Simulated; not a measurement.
All-electron atom: a nucleus of charge 11.8 with 11 electrons in [Ne] 3s1.

Calculated with a radial shooting solver on a logarithmic mesh with Libxc functionals: scalar-relativistic Kohn-Sham, r2SCAN, spin-polarised, spherical densities, finite nucleus; open shells are filled with parallel spins first; meta-GGA in the generalised Kohn-Sham scheme; Fermi nuclear charge, rms radius 2.9936 fm.

Energy parts (hartree):
total: -192.24061
kinetic: 192.46387
electron-nucleus: -458.68818
Hartree: 89.89199
exchange-correlation: -15.90831

Orbitals (lengths in bohr, moments of r in powers of bohr; <r^-3> diverges for s and p1/2):
| orbital | occ. | eigenvalue (hartree) | <r^-3> |
|---|---|---|---|
| 1s up | 1 | -45.14459 | - |
| 1s down | 1 | -45.14186 | - |
| 2s up | 1 | -3.11448 | - |
| 2s down | 1 | -3.11173 | - |
| 2p up | 3 | -1.87192 | 23.81 |
| 2p down | 3 | -1.86762 | 23.83 |
| 3s up | 1 | -0.36634 | - |

The highest occupied level is 3s up at -9.969 eV. Spin moment in Bohr magnetons: 1.

Time and hardware: the run behind this took 0.12 s on one thread (processor not recorded).
